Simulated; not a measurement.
Basis sets compared for [Ag(CN)4]3- (AgC4N4³⁻). Charge -3, multiplicity 1. Geometry r2SCAN-D4/def2-SVPD. The program on 4 threads of Intel Xeon on a shared host; times are rough, and most runs start from earlier orbitals.

```xyz
9

Ag   -0.001    0.000    0.000
C    -0.360    1.932    1.244
N    -0.561    2.913    1.869
C     1.825    0.320   -1.420
N     2.743    0.490   -2.143
C    -1.893   -0.479   -1.262
N    -2.864   -0.713   -1.892
C     0.449   -1.781    1.436
N     0.662   -2.683    2.168
```

In the def2 sets Ag takes a core potential, while STO-3G treats all electrons; there is no spin–orbit coupling. A multiply charged anion in the gas phase is held together partly by the finite basis. At HF/STO-3G, HF/def2-TZVPD, PBE-D4/def2-SVPD, PBE-D4/def2-TZVPD and others the highest occupied level of the charge -3 singlet lies above zero (up to 11.39 eV). In Hartree–Fock with STO-3G the lack of diffuse functions raises the level. The electron is either unbound and held by the finite basis, or the level is raised by self-interaction error.

STO-3G and 6-31G are all-electron sets without relativity, so their totals don't compare with the def2 sets.

```
            level  functions  energy (Eh)  HOMO (eV)  LUMO (eV)  wall time
        HF/STO-3G         67   -5510.4153      11.39      23.68      1.2 s
 PBE-D4/def2-SVPD        194    -517.5169       5.98      10.75      3.6 s
PBE0-D4/def2-SVPD        194    -517.4820       4.59      11.39        6 s
```

Q: Estimate the rows for HF/def2-TZVPD, PBE-D4/def2-TZVPD, PBE0-D4/def2-TZVPD.

A: 
```csv
level,functions,energy (Eh),HOMO (eV),LUMO (eV),wall time
HF/def2-TZVPD,336,-515.3205,0.75,11.18,9.5 s
PBE-D4/def2-TZVPD,336,-517.9749,5.77,9.41,6 s
PBE0-D4/def2-TZVPD,336,-517.9380,4.42,9.89,12 s
```
